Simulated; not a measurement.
Values are calculated unless marked as measured or tabulated.
Species: Bk+. Configuration: [Rn] 5f9.5 7s0.5 (fractional occupations, a model configuration).

Code: a radial shooting solver on a logarithmic mesh with Libxc functionals. Model: scalar-relativistic Kohn-Sham, PBE, spin-polarised, spherical densities, point nucleus; open shells are filled with parallel spins first (spin-orbit coupling, left out, can overturn this in heavy ions).

Energy parts (Ry):
part                        energy
total                  -64154.6259
kinetic                 77494.5110
electron-nucleus      -164272.3261
Hartree                 23663.8724
exchange-correlation    -1040.6833

Orbitals (lengths in bohr, moments of r in powers of bohr):
orbital,occ.,eigenvalue (Ry),<r^2>
1s up,1,-9729.433,0.0002237
1s down,1,-9729.433,0.0002237
2s up,1,-1857.070,0.003321
2s down,1,-1857.068,0.003321
2p up,3,-1509.832,0.003069
2p down,3,-1509.831,0.003069
3s up,1,-476.8881,0.02130
3s down,1,-476.8499,0.02130
3p up,3,-381.8018,0.02340
3p down,3,-381.7613,0.02340
3d up,5,-306.5642,0.01958
3d down,5,-306.5324,0.01958
4s up,1,-125.3553,0.09719
4s down,1,-125.3307,0.09720
4p up,3,-94.39780,0.1153
4p down,3,-94.37763,0.1153
4d up,5,-65.76765,0.1250
4d down,5,-65.74514,0.1250
4f up,7,-36.27110,0.1203
4f down,7,-36.23468,0.1202
5s up,1,-28.64859,0.4039
5s down,1,-28.53058,0.4026
5p up,3,-18.86736,0.5197
5p down,3,-18.71354,0.5177
5d up,5,-9.26280,0.7102
5d down,5,-9.07861,0.7078
5f up,7,-0.63958,2.015
5f down,2.5,-0.46100,2.246
6s up,1,-4.38823,1.981
6s down,1,-4.21305,2.007
6p up,3,-2.14158,3.236
6p down,3,-2.01088,3.320
7s up,0.5,-0.65015,15.35
7s down,0,-0.59513,15.69

The highest occupied level is 5f down at -6.272 eV. The configuration is held as typed, so some empty levels lie below it. Spin moment in Bohr magnetons: 5. Summed over all electrons, <r^2> = 66.28 bohr^2, which gives a Langevin (diamagnetic) susceptibility term of -52.5 x 10^-6 cm^3/mol. The density falls to 0.001 e/bohr^3 at r = 4.18 bohr.

The calculation behind this needed 0.45 s of wall time on one thread (processor not recorded).
